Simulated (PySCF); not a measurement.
**Substituent chemical shifts**

Parent skeleton `[O:1]=[c:2]1[cH:3][cH:4][cH:5][cH:6][o:7]1`; one hydrogen on atom 6 is replaced by X. Hydrogens on one atom are averaged.

- PBE0/pcSseg-1 with gauge-including orbitals
- GFN2-xTB structure
- code: PySCF 2.14
- fast rotation and ring inversion assumed for equivalent nuclei, gas phase, non-relativistic Hamiltonian, one computed conformer

Chemical shifts δ = σref − σ; 17O against H2O; 13C, 1H vs TMS, all at this level.

Parent (X = H): O1 429.5, C2 163.4, C3 123.9, C4 148.7, C5 110.2, C6 161.7, O7 310.9, H(C3) 6.42, H(C4) 7.40 ppm. Effects are Δδ = δ(X) − δ(H), positive for deshielding.

(1) Order these by the shift of O7, most shielded first.
A. X = C2H5
B. X = CH=NMe
C. X = iPr

(2) Order these by the shift of C6, most shielded first.
A. X = C2H5
B. X = CH=NMe
C. X = iPr
D. X = CH2OCH3

Answers

(1) B (-5.6 ppm), C (-2.0 ppm), A (+4.5 ppm).

(2) B (+5.1 ppm), D (+11.3 ppm), A (+16.5 ppm), C (+19.3 ppm).

Unscaled 17O shifts of doubly bonded oxygen tend to come out too high, by tens of ppm or more. Experimental scales use liquid or dissolved standards, which lie at an offset from isolated H2O (liquid H2O: subtract about 36 ppm).

Cost: 5 timed runs behind this (PBE0/pcSseg-1 NMR shielding; inputs of 11 to 20 atoms) took 9.2 to 44 s of wall time each (median 38 s), on one thread of Arm Neoverse V1 (where recorded). Some hosts were shared with other jobs.
